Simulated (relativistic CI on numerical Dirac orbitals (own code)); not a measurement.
**Slater and spin-orbit integrals, Ac VII**

These numbers are calculated, not measured: Dirac-Coulomb-Breit CI, separate exchange-only KLI orbitals for each configuration, model QED (radiative potential, 1s self-energy scaled to tabulated hydrogen-like ionisation energies), unscaled Slater integrals (own radial code, finite nucleus).

Slater integrals F^k, G^k are unscaled and averaged over j, outside the closed core [Xe] 4f14 5d10; ζ comes from projecting the Hamiltonian with its Breit term on Σ l·s of the shell.

- 6s2 6p3: F^2(6p,6p) = 60607, ζ(6p) = 45571 cm⁻¹; <r>(6p) = 1.789, <r^2>(6p) = 3.562 (bohr units).
- 6s 6p4: F^2(6p,6p) = 60711, G^1(6s,6p) = 75612, ζ(6p) = 45078 cm⁻¹; <r>(6s) = 1.532, <r^2>(6s) = 2.609, <r>(6p) = 1.785, <r^2>(6p) = 3.547 (bohr units).
- 6s2 6p2 6d: F^2(6p,6p) = 60751, ζ(6p) = 46382, F^2(6p,6d) = 48531, G^1(6p,6d) = 53135, G^3(6p,6d) = 34270, ζ(6d) = 3234.3 cm⁻¹; <r>(6p) = 1.782, <r^2>(6p) = 3.536, <r>(6d) = 2.287, <r^2>(6d) = 5.828 (bohr units).

Averages of the first 10 configurations, taken without configuration mixing, which lowers the lowest level and can move excited configurations by several eV; other configurations of the list can lie among them:

```tsv
Configuration	Parity	States	Average energy above the lowest level (eV)
6s2 6p3	odd	20	9.3
6s 6p4	even	30	33.1
6s2 6p2 6d	even	150	36.0
6s2 6p2 5f	odd	210	29.4
6p5	odd	6	59.8
6s2 6p2 6f	odd	210	57.7
6s 6p3 6d	odd	400	59.0
6s2 6p2 7s	even	30	41.3
6s2 6p 5f 6d	even	840	55.8
6s2 6p2 6g	even	270	72.2
```

Cost: the calculation behind this needed 2.5 s on one thread of AMD EPYC 9R45 (Zen 5). The host was shared with other jobs.
